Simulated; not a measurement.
Basis-set extrapolation for CH$_{4}$F$_{2}$O$_{2}$Si, SMILES `O[C@@H](F)[Si@H](O)F` (PBE0-D4/def2-TZVP geometry, frozen core). Multiplicity 1, RHF reference.

```tsv
	def2-TZVPP	def2-QZVPP
HF	-678.037142	-678.064678
MP2 correlation	-1.260151	-1.369627
CCSD(T) correlation	-1.323706	not run
```

Energies in hartree. Use E(X) = E(∞) + A·exp(−7.88·√X) for Hartree–Fock and E(X) = E(∞) + B·X^(−2.97) for correlation, with X = 3 and 4, and add CCSD(T) minus MP2 of the smaller set to the MP2 limit.

Question: What is the CCSD(T) energy at the basis-set limit?

Answer: HF limit: -678.064678 + (-0.027536) × 0.13774 = -678.06847. MP2 limit: -1.369627 + (-0.109476) × 0.74074 = -1.45072. Higher-order term: -1.323706 − (-1.260151) = -0.06356. Total: -679.58275 hartree, 582.6 kJ/mol below CCSD(T)/def2-TZVPP.

Wall-clock times of runs on this molecule (10 atoms): PBE0-D4/def2-TZVPP single point, 3 s; CCSD(T)/def2-TZVPP single point, 4.1 min. They ran on 4 threads of Arm Neoverse V1. The hosts were shared, so the times are rough. The program was a development build.
